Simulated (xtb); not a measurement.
xtb input (GFN1-xTB):

```bash
xtb mol.xyz --gfn 1 --sp --chrg -1 --uhf 1
```
mol.xyz:
```
3

Mg     1.07465477     0.19135820     0.12472361
Br    -0.32716292     1.64158889    -1.35875099
Br    -0.04129015    -1.70719742     1.31598861
```

Output:

```
           -------------------------------------------------
          |                Calculation Setup                |
           -------------------------------------------------

           -------------------------------------------------
          |                 G F N 1 - x T B                 |
           -------------------------------------------------

        Reference                      10.1021/acs.jctc.7b00118
      * Hamiltonian:
        H0-scaling (s, p, d)           1.850000    2.250000    2.000000
        zeta-weighting                 0.000000
      * Dispersion:
        s8                             2.400000
        a1                             0.630000
        a2                             5.000000
        s9                             0.000000
      * Repulsion:
        kExp                           1.500000
        rExp                           1.000000
      * Coulomb:
        alpha                          2.000000
        third order                    atomic
        anisotropic                    false
      * Halogen bond correction:
        rad-scale                      1.300000
        damping                        0.440000

          ...................................................
          :                      SETUP                      :
          :.................................................:
          :  # basis functions                  24          :
          :  # atomic orbitals                  22          :
          :  # shells                            8          :
          :  # electrons                        17          :
          :  # halogen bonds                     0          :
          :  max. iterations                   250          :
          :  Hamiltonian                  GFN1-xTB          :
          :  restarted?                      false          :
          :  GBSA solvation                  false          :
          :  PC potential                    false          :
          :  electronic temp.          300.0000000     K    :
          :  accuracy                    1.0000000          :
          :  -> integral cutoff          0.2500000E+02      :
          :  -> integral neglect         0.1000000E-07      :
          :  -> SCF convergence          0.1000000E-05 Eh   :
          :  -> wf. convergence          0.2000000E-04 e    :
          :  Broyden damping             0.4000000          :
          :  net charge                         -1          :
          :  unpaired electrons                  1          :
          ...................................................

 iter      E             dE          RMSdq      gap      omega  full diag
   1     -7.8328828 -0.783288E+01  0.320E+01    1.13       0.0  T
   2     -8.3049375 -0.472055E+00  0.137E+01    2.39       1.0  T
   3     -8.5344142 -0.229477E+00  0.849E+00    4.14       1.0  T
   4     -8.7327291 -0.198315E+00  0.215E+00    5.50       1.0  T
   5     -8.6533769  0.793522E-01  0.517E+00    5.13       1.0  T
   6     -8.7211888 -0.678119E-01  0.193E+00    5.39       1.0  T
   7     -8.7358613 -0.146724E-01  0.258E-01    5.54       1.0  T
   8     -8.7357691  0.921268E-04  0.269E-01    5.53       1.0  T
   9     -8.7360149 -0.245758E-03  0.653E-02    5.55       1.0  T
  10     -8.7360319 -0.169598E-04  0.693E-03    5.54       8.3  T
  11     -8.7360320 -0.150980E-06  0.226E-03    5.55      25.6  T
  12     -8.7360320 -0.177870E-07  0.679E-04    5.55      85.0  T
  13     -8.7360320 -0.176600E-08  0.835E-06    5.55    6915.0  T
  14     -8.7360320 -0.252243E-12  0.275E-06    5.55   21011.2  T

   *** convergence criteria satisfied after 14 iterations ***

         #    Occupation            Energy/Eh            Energy/eV
      -------------------------------------------------------------
         1        2.0000           -0.3817636             -10.3883
       ...           ...                  ...                  ...
         3        2.0000           -0.1743609              -4.7446
         4        2.0000           -0.1379728              -3.7544
         5        2.0000           -0.1346285              -3.6634
         6        2.0000           -0.1345416              -3.6611
         7        2.0000           -0.1249323              -3.3996
         8        2.0000           -0.1236272              -3.3641
         9        1.0000           -0.0477611              -1.2996 (HOMO)
        10                          0.1560190               4.2455 (LUMO)
        11                          0.1983906               5.3985
        12                          0.2251532               6.1267
        13                          0.2271468               6.1810
        14                          0.2273448               6.1864
       ...                                ...                  ...
        22                          0.5232123              14.2373
      -------------------------------------------------------------
                  HL-Gap            0.2037801 Eh            5.5451 eV
             Fermi-level           -0.0157826 Eh           -0.4295 eV

 SCC (total)                   0 d,  0 h,  0 min,  0.002 sec
 SCC setup                      ...        0 min,  0.000 sec (  1.934%)
 Dispersion                     ...        0 min,  0.000 sec (  0.804%)
 classical contributions        ...        0 min,  0.000 sec (  0.359%)
 integral evaluation            ...        0 min,  0.001 sec ( 24.780%)
 iterations                     ...        0 min,  0.001 sec ( 42.183%)
 molecular gradient             ...        0 min,  0.001 sec ( 27.565%)
 printout                       ...        0 min,  0.000 sec (  2.120%)

         :::::::::::::::::::::::::::::::::::::::::::::::::::::
         ::                     SUMMARY                     ::
         :::::::::::::::::::::::::::::::::::::::::::::::::::::
         :: total energy              -8.729204185284 Eh    ::
         :: gradient norm              0.037387746113 Eh/a0 ::
         :: HOMO-LUMO gap              5.545139843526 eV    ::
         ::.................................................::
         :: SCC energy                -8.736032029666 Eh    ::
         :: -> electrostatic           0.159619874683 Eh    ::
         :: repulsion energy           0.007839035293 Eh    ::
         :: dispersion energy         -0.001011190911 Eh    ::
         :: halogen bond corr.         0.000000000000 Eh    ::
         :: add. restraining           0.000000000000 Eh    ::
         :: total charge              -1.000000000000 e     ::
         :::::::::::::::::::::::::::::::::::::::::::::::::::::

           -------------------------------------------------
          |                Property Printout                |
           -------------------------------------------------

    * Orbital Energies and Occupations

         #    Occupation            Energy/Eh            Energy/eV
      -------------------------------------------------------------
         1        2.0000           -0.3817636             -10.3883
         2        2.0000           -0.3752153             -10.2101
         3        2.0000           -0.1743609              -4.7446
         4        2.0000           -0.1379728              -3.7544
         5        2.0000           -0.1346285              -3.6634
         6        2.0000           -0.1345416              -3.6611
         7        2.0000           -0.1249323              -3.3996
         8        2.0000           -0.1236272              -3.3641
         9        1.0000           -0.0477611              -1.2996 (HOMO)
        10                          0.1560190               4.2455 (LUMO)
        11                          0.1983906               5.3985
        12                          0.2251532               6.1267
Note: The following floating-point exceptions are signalling: IEEE_DENORMAL
normal termination of xtb
        13                          0.2271468               6.1810
        14                          0.2273448               6.1864
        15                          0.2287601               6.2249
        16                          0.2300149               6.2590
        17                          0.2315601               6.3011
        18                          0.2361512               6.4260
        19                          0.2548934               6.9360
        20                          0.2947750               8.0212
       ...                                ...                  ...
        22                          0.5232123              14.2373
      -------------------------------------------------------------
                  HL-Gap            0.2037801 Eh            5.5451 eV
             Fermi-level           -0.0157826 Eh           -0.4295 eV

  Mulliken/CM5 charges         n(s)   n(p)   n(d)
     1Mg   -0.18396 -0.11021   1.477  0.707  0.000
     2Br   -0.40802 -0.44489   1.895  5.513 -0.001
     3Br   -0.40802 -0.44489   1.895  5.513 -0.001

Wiberg/Mayer (AO) data.
largest (>0.10) Wiberg bond orders for each atom

 ---------------------------------------------------------------------------
     #   Z sym  total        # sym  WBO       # sym  WBO       # sym  WBO
 ---------------------------------------------------------------------------
     1  12 Mg   1.689 --     2 Br   0.845     3 Br   0.845
     2  35 Br   0.971 --     1 Mg   0.845     3 Br   0.127
     3  35 Br   0.971 --     1 Mg   0.845     2 Br   0.127
 ---------------------------------------------------------------------------

Topologies differ in total number of bonds
Writing topology from bond orders to xtbtopo.mol

 dipole moment from electron density (au)
     X       Y       Z
   0.1107   0.0197   0.0129  total (Debye):    0.288

           -------------------------------------------------
          | TOTAL ENERGY               -8.729204185284 Eh   |
          | GRADIENT NORM               0.037387746113 Eh/α |
          | HOMO-LUMO GAP               5.545139843526 eV   |
           -------------------------------------------------

------------------------------------------------------------------------
------------------------------------------------------------------------
 total:
 SCF:
```
